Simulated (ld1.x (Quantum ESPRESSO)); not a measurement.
## americium: what ld1.x (Quantum ESPRESSO) 7.5 does with a changed input

Command:

```bash
ld1.x < Am.in > Am.out
```

Input:

```
&input
   title='Am', zed=95., rel=1, dft='PBE', iswitch=3,
   config='[Rn] 5f6 6d1 6f-2 7s0 7p0',
   nld=4, rlderiv=3.60, eminld=-7.0, emaxld=5.0, deld=0.02
 /
 &inputp
   pseudotype=2, tm=.true., lloc=0,
   nlcc=.false.,
   file_pseudopw='Am.UPF', file_wfcaegen='ae.wfc', file_wfcncgen='nc.wfc', file_beta='beta', file_chi='chi'
 /
3
6P  2  1   6.00   0.00  2.30  2.30  0.0
6D  3  2   1.00   0.00  3.10  3.10  0.0
6F  4  3  -2.00  -0.10  3.30  3.30  0.0
6S  1  0   2.00   0.00  1.30  1.30  0.0
 &test
   configts(1)='6s2 6p6 6d1 7s0 7p0'
 /
```

Output:

```
Program LD1 v.7.5

 %%%%%%%%%%%%%%%%%%%%%%%%%%%%%%%%%%%%%%%%%%%%%%%%%%%%%%%%%%%%%%%%%%%%%%%%%%%%%%
     Error in routine ld1_setup (3):
     mismatch between lloc and l of the wavefunction chosen for local potential
 %%%%%%%%%%%%%%%%%%%%%%%%%%%%%%%%%%%%%%%%%%%%%%%%%%%%%%%%%%%%%%%%%%%%%%%%%%%%%%

     stopping ...
```

Q: This input was made by a single change from one that runs to its end. What was changed?

A: The change: count of waves off by -1. The program refuses the input: "ld1_setup: mismatch between lloc and l of the wavefunction chosen for local potential".
